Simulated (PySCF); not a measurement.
C₇H₁₁NO₂.
Numbering: `[CH2:1]=[CH:2][CH2:3][NH:4][C:5](=[O:6])/[CH:7]=[CH:8]/[O:9][CH3:10]` (hydrogens: H11, H12 on C1; H13 on C2; H14, H15 on C3; H16 on N4; H17 on C7; H18 on C8; H19, H20, H21 on C10)

Theory: PBE0-D3(BJ)/def2-SVP geometry optimisation, gas phase in PySCF 2.14.0.

(1) List the bond lengths, angles and torsions at this level.

## Answers

(1) 
```tsv
bond	length (Å)
C1=C2	1.333
C2–C3	1.497
C3–N4	1.441
N4–C5	1.367
C5=O6	1.221
C5–C7	1.478
C7=C8	1.347
C8–O9	1.328
O9–C10	1.405
C1–H11	1.095
C1–H12	1.093
C2–H13	1.097
C3–H14, C3–H15	1.103
N4–H16	1.011
C7–H17	1.092
C8–H18	1.094
C10–H19, C10–H20, C10–H21	1.101
```

Bonds in one row agree within 0.01 Å and their mean is given. A selection of angles:
```tsv
angle	degrees
C1–C2–C3	124.7
C2–C3–N4	112.4
C3–N4–C5	122.3
N4–C5–O6	122.2
N4–C5–C7	114.5
O6–C5–C7	123.3
C5–C7–C8	117.8
C7–C8–O9	128.3
C8–O9–C10	118.0
H16–N4–C3	118.4
H16–N4–C5	119.1
```

Dihedral angles: C1–C2–C3–N4 124° (anticlinal); C2–C3–N4–C5 119° (anticlinal); C3–N4–C5–O6 2° (synperiplanar); N4–C5–C7–C8 -179° (antiperiplanar); C5–C7–C8–O9 180° (antiperiplanar); C7–C8–O9–C10 0° (synperiplanar). The mirror-image conformer, all signs reversed, is as good.

The C–N distances run from 1.367 Å (N4–C5, drawn single) to 1.441 Å (C3–N4, drawn single), a spread of 0.074 Å. The C–C distances run from 1.333 Å (C1=C2, drawn double) to 1.497 Å (C2–C3, drawn single), a spread of 0.164 Å. The 3 C–O bonds span 1.221 Å (C5=O6, drawn double) to 1.405 Å (O9–C10, drawn single), a spread of 0.184 Å. N4 (amide nitrogen) is planar (angles 122.3°, 119.1° and 118.4°, sum 359.9°, 0.03 Å off the plane of its three neighbours). Of the pairs four or more bonds apart, O6···H15 is among the closest relative to their van der Waals radii: 2.27 Å, 84 % of the sum of Bondi's values.

Point group: C1 (no symmetry element, even within 0.4 Å). No frequency check. One conformer, not necessarily the lowest.

Time: 3.2 min wall; peak memory 0.88 GiB. Hardware: one thread of an Intel Xeon Platinum 8488C (shared host). That covers the optimisation of the geometry.
